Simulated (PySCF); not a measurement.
## [Fe(NCSe)4]2-: what the settings change

[Fe(NCSe)4]2- holds Fe(II), d6, at total charge -2. The structure is a PBE0-D3(BJ)/def2-SVP, IEF-PCM water geometry optimised for multiplicity 5; coordination tetrahedral, point group Cs, metal–donor distances 2.00 Å.

```
13

Fe    0.0000    0.0000    0.0000
N     1.2216    1.1238    1.1238
C     1.9559    1.7748    1.7748
Se    3.0594    2.7523    2.7523
N     1.2302   -1.1180   -1.1180
C     1.9754   -1.7628   -1.7628
Se    3.0961   -2.7303   -2.7303
N    -1.2323   -1.1103    1.1248
C    -1.9845   -1.7421    1.7742
Se   -3.1162   -2.6898    2.7489
N    -1.2323    1.1248   -1.1103
C    -1.9845    1.7742   -1.7421
Se   -3.1162    2.7489   -2.6898
```

Method (PySCF 2.14, density fitting): CASSCF(6,5) with orbitals averaged over all microstates of the shell, strongly contracted NEVPT2 on the averaged canonical orbitals; basis x2c-TZVPall on the metal, x2c-SVPall elsewhere; spin-free X2C; IEF-PCM water; spin-orbit coupling by state interaction with the mean-field operator over all roots.

Base run: NEVPT2 ground state 5A'' (from 5E), next 5A' (from 5E) at 329, then 5A' (from 5T2) at 4258 cm⁻¹, 10Dq(CASSCF) 4281, B(CASSCF) 1094, ζ 397 cm⁻¹, D -9.46 cm⁻¹, g 2.035 2.035 2.171, μeff(300 K) 5.15 μB.

Question: What happens with orbitals averaged over the highest spin alone?

Answer: NEVPT2 ground state 5A'' (from 5E), next 5A' (from 5E) at 328, then 5A' (from 5T2) at 4129 cm⁻¹, 10Dq(CASSCF) 4252, B(CASSCF) 1121, ζ 404 cm⁻¹, D -9.91 cm⁻¹, g 2.037 2.037 2.180, μeff(300 K) 5.16 μB.

NEVPT2 lifts 5A' (from 5T2) from 3604 to 4258 cm⁻¹; on the d shell alone such lifts tend to overshoot.

Timing: two timed runs behind this (inputs of 13 atoms) took 1.7 min of wall time each, on one thread of Arm Neoverse V2. The hosts were shared with other jobs.
